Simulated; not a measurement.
Input (CCSD(T)/aug-cc-pVDZ):

Input:
```yaml
crystal:
  periodic: [false, false, false]
  atoms:
    - {symbol: Ge, position_ang: [-0.01666714, -0.01482603, -0.00106166]}
    - {symbol: O, position_ang: [-1.31849404, -1.17284874, -0.08398536]}
    - {symbol: F, position_ang: [-0.21855309, 1.53016977, -0.58608032]}
    - {symbol: F, position_ang: [1.44980874, -0.43492277, 0.66450878]}
basis:
  gaussian:
    orbitals: aug-cc-pVDZ
total_charge: 1
magnetization: {spin_polarized: true, initial_magnetization: 1}
correlation: {method: ccsd_t, electrons: outside_noble_gas}
output: {forces: true}
```

End of the output:

```
mean field evaluation 32: about -63913.3088 eV, gradient 2.2e-6 eV
mean field evaluation 64: about -63913.3088 eV, gradient 1.0e-4 eV
mean field evaluation 96: about -63910.8127 eV, gradient 3.1e-1 eV
mean field evaluation 128: about -63910.8021 eV, gradient 5.2e-1 eV
mean field evaluation 160: about -63913.5756 eV, gradient 9.4e-4 eV
mean field -63913.57564779 eV, -2348.7805828786 hartree, gradient 2.3e-6 eV, S^2 0.763003; 7 other end points of the search recorded, 0 dependent functions left out
determinant -63913.57564779 eV, -2348.7805828786 hartree, with singles and doubles -63931.33164648 eV, -2349.4331037951 hartree
determinant -63913.30882518 eV, -2348.7707773287 hartree, with singles and doubles -63931.02488976 eV, -2349.4218306937 hartree
determinant -63910.81435849 eV, -2348.6791073687 hartree, with singles and doubles -63928.72405808 eV, -2349.3372766888 hartree
determinant -63913.57564779 eV, -2348.7805828786 hartree, with singles and doubles -63931.37385797 eV, -2349.4346550387 hartree
determinant -63913.30882518 eV, -2348.7707773287 hartree, with singles and doubles -63931.06349167 eV, -2349.4232492876 hartree
17 core orbitals not correlated
reference -63913.57564779 eV, -2348.7805828786 hartree; 12, 11 occupied and 76, 77 virtual orbitals, 1047 factors
densities: 1.17 GiB planned
second order -17.47434175 eV of doubles, -0.00000000 eV of singles
coupled cluster: 0.79 GiB planned
cycle   1  -17.79821086 eV  change   -6.8e-7 eV  update   4.4e-6
cycle   2  -17.79821143 eV  change   -5.6e-7 eV  update   2.6e-6
cycle   3  -17.79821183 eV  change   -4.1e-7 eV  update   1.9e-6
cycle   4  -17.79821175 eV  change    8.2e-8 eV  update   5.0e-7
cycle   5  -17.79821179 eV  change   -4.0e-8 eV  update   2.9e-7
cycle   6  -17.79821188 eV  change   -9.0e-8 eV  update   1.1e-7
perturbative correction -0.51053775 eV, -0.0187619161 hartree
the calculation of the forces begins
Total energy: -63931.88439741 eV, -2349.4534170173 hartree
Atom 0 at    -0.016667    -0.014826    -0.001062 Å, force     0.097537     0.086763     0.006213 eV/Å
Atom 1 at    -1.318494    -1.172849    -0.083985 Å, force    -0.595693    -0.529890    -0.037944 eV/Å
Atom 2 at    -0.218553     1.530170    -0.586080 Å, force    -0.094972     0.626805    -0.242031 eV/Å
Atom 3 at     1.449809    -0.434923     0.664509 Å, force     0.593127    -0.183678     0.273762 eV/Å
Dipole moment:    -0.143311    -0.127481    -0.009129 e Å
```
